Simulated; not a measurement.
# A basis-limit estimate, worked out

An elementary step of CH5FOSi, singlet (CH₅FOSi ([CH3][O][SiH2][F]) → CH₄OSi ([CH2]1[O][SiH2]1) + HF; bonds formed: Si1–C4, F2–H5; bonds broken: Si1–F2, C4–H5). “Start” is the structure reached by relaxing down from the saddle towards the reactants; PBE0-D4/def2-TZVP structures. The saddle:

Si1  (-0.804, -0.367, 0.298)
F2  (-0.464, 1.603, 0.847)
O3  (0.128, -1.400, -0.587)
C4  (0.903, -0.147, -0.543)
H5  (0.291, 1.085, 0.245)
H6  (-0.905, -0.767, 1.711)
H7  (-2.043, 0.014, -0.397)
H8  (1.855, -0.289, -0.033)
H9  (1.038, 0.269, -1.542)
(Å)

Program: an electronic-structure code. Basis: def2-TZVPP and def2-QZVPP. Cores are frozen in the correlated methods.

Energies in eV:

| quantity | saddle | start |
| --- | --- | --- |
| Hartree–Fock, triple zeta (X = 3) | -13715.89356 | -13720.71040 |
| Hartree–Fock, quadruple zeta (X = 4) | -13716.43342 | -13721.26496 |
| MP2 correlation, X = 3 | -22.28440 | -21.32682 |
| MP2 correlation, X = 4 | -24.06487 | -23.08761 |
| CCSD(T) correlation, X = 3 | -23.73351 | -22.83720 |

(1) Work out the barrier at the basis limit: extrapolate Hartree–Fock as E(X) = E∞ + A exp(−7.88 √X) and the MP2 correlation as E(X) = E∞ + B X^−2.97 (the exponents that Neese and Valeev fitted for def2-TZVPP and QZVPP), then add CCSD(T) − MP2 in triple zeta.

T1 diagnostic: at most 0.014.

Results:

(1) Each step is linear, so take the differences first (saddle − start): Hartree–Fock 4.81684 (X = 3) and 4.83154 (X = 4); MP2 correlation -0.95758 and -0.97726; CCSD(T) correlation -0.89631.
Two points give E∞ = E(4) + w [E(4) − E(3)], with w = 1/(exp(7.88 (2 − √3)) − 1) = 0.1377 for Hartree–Fock and w = 1/((4/3)^2.97 − 1) = 0.7407 for the correlation.
Hartree–Fock: 4.83154 + 0.1377 × 0.01470 = 4.8336 eV.
MP2 correlation: -0.97726 + 0.7407 × (-0.01968) = -0.9918 eV.
CCSD(T) − MP2: -0.89631 − (-0.95758) = 0.0613 eV.
Sum: 4.8336 + (-0.9918) + 0.0613 = 3.9031 eV, or 90.01 kcal/mol. Plain CCSD(T) in triple zeta gives 3.9205 eV, so the larger basis shifts the result by -0.0174 eV.

Labels in which every atom is bracketed show which atoms are joined, not bond orders.

For scale, one of the runs: CCSD(T)/def2-TZVPP, 205 basis functions, launched by `dft run in.yaml --threads 4 --pin off --events-out ev --progress --plain --max-ram 9574MiB`. Time: 44 s of wall clock on 4 CPU threads of an Arm Neoverse V1; the host was shared. Peak host memory: 2.7 GiB.
